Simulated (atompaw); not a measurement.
**rubidium (Rb) PAW (atompaw): all-electron and pseudo phase curves**

atompaw 4.2.0.5 input, output lines left out:

```
Rb 37
GGA-PBESOL scalarrelativistic loggrid 1500 logderivrange -2 5 176
5 5 4 0 0 0
5 0 0
5 1 0
4 2 1
0 0 0
c
c
c
c
v
c
c
c
v
c
v
2
3.00 2.40 2.70 2.90
y
0.45
n
y
1.95
n
y
4.45
n
custom polynom2 7 10 vanderbiltortho besselshape
3 1 troulliermartins
3.00
3.00
3.00
3.00
3.00
3.00
```

The phase is arctan(r·u′/u) with u = r·R(r), unwrapped; energies in Ry, scanned from -2 to 5 Ry. A pole is an energy at which the radial function vanishes at the test radius. The pseudo phase is shifted by a multiple of π to meet the all-electron one at the reference energy, and phase errors are pseudo minus all-electron; the curves can meet again beyond the range given. Levels narrower than the energy grid can be missing from the lists of poles.

For each channel, where are the poles, and over which energies does the pseudopotential scatter like the atom?

```tsv
channel	radius (bohr)	reference energy (Ry)	poles, all-electron	poles, pseudo	unbroken range about the reference energy with phases within 0.05 rad	phase error 1 Ry above the reference energy (rad)
s	3.02	-0.21	2.67	2.40, 4.51	below 2.6	-0.001
p	3.02	-0.10	-1.07, 3.69	-0.92, 3.71	above -0.8	+0.014
d	3.02	-0.05	0.92	1.05	below 1.4	+0.038
```

Note: ghost states, extra bound levels that the all-electron valence spectrum of the same l lacks: s at -35.3 eV, p at -14.4 eV. A true bound ghost makes a file unfit for plane-wave use.

Phases in the s channel:

```json
{"E (Ry)": "-2.00", "all-electron": "1.386", "pseudo": "1.371"}
{"E (Ry)": "-1.76", "all-electron": "1.347", "pseudo": "1.340"}
{"E (Ry)": "-1.52", "all-electron": "1.314", "pseudo": "1.310"}
{"E (Ry)": "-1.28", "all-electron": "1.279", "pseudo": "1.277"}
{"E (Ry)": "-1.04", "all-electron": "1.237", "pseudo": "1.236"}
{"E (Ry)": "-0.80", "all-electron": "1.183", "pseudo": "1.182"}
{"E (Ry)": "-0.56", "all-electron": "1.106", "pseudo": "1.106"}
{"E (Ry)": "-0.32", "all-electron": "0.988", "pseudo": "0.988"}
{"E (Ry)": "-0.08", "all-electron": "0.784", "pseudo": "0.784"}
{"E (Ry)": "0.16", "all-electron": "0.401", "pseudo": "0.401"}
{"E (Ry)": "0.40", "all-electron": "-0.224", "pseudo": "-0.224"}
{"E (Ry)": "0.64", "all-electron": "-0.777", "pseudo": "-0.777"}
{"E (Ry)": "0.88", "all-electron": "-1.083", "pseudo": "-1.084"}
{"E (Ry)": "1.12", "all-electron": "-1.250", "pseudo": "-1.252"}
{"E (Ry)": "1.36", "all-electron": "-1.350", "pseudo": "-1.354"}
{"E (Ry)": "1.60", "all-electron": "-1.417", "pseudo": "-1.423"}
{"E (Ry)": "1.84", "all-electron": "-1.466", "pseudo": "-1.475"}
{"E (Ry)": "2.08", "all-electron": "-1.504", "pseudo": "-1.518"}
{"E (Ry)": "2.32", "all-electron": "-1.534", "pseudo": "-1.557"}
{"E (Ry)": "2.56", "all-electron": "-1.560", "pseudo": "-1.600"}
{"E (Ry)": "2.80", "all-electron": "-1.583", "pseudo": "-1.658"}
{"E (Ry)": "3.04", "all-electron": "-1.604", "pseudo": "-1.788"}
{"E (Ry)": "3.28", "all-electron": "-1.625", "pseudo": "-2.918"}
{"E (Ry)": "3.52", "all-electron": "-1.645", "pseudo": "-4.455"}
{"E (Ry)": "3.76", "all-electron": "-1.667", "pseudo": "-4.600"}
{"E (Ry)": "4.00", "all-electron": "-1.690", "pseudo": "-4.655"}
{"E (Ry)": "4.24", "all-electron": "-1.716", "pseudo": "-4.687"}
{"E (Ry)": "4.48", "all-electron": "-1.748", "pseudo": "-4.710"}
{"E (Ry)": "4.72", "all-electron": "-1.788", "pseudo": "-4.729"}
{"E (Ry)": "4.96", "all-electron": "-1.842", "pseudo": "-4.745"}
```

Run time: the atompaw run behind this took 82 s of wall time on one thread (processor not recorded).
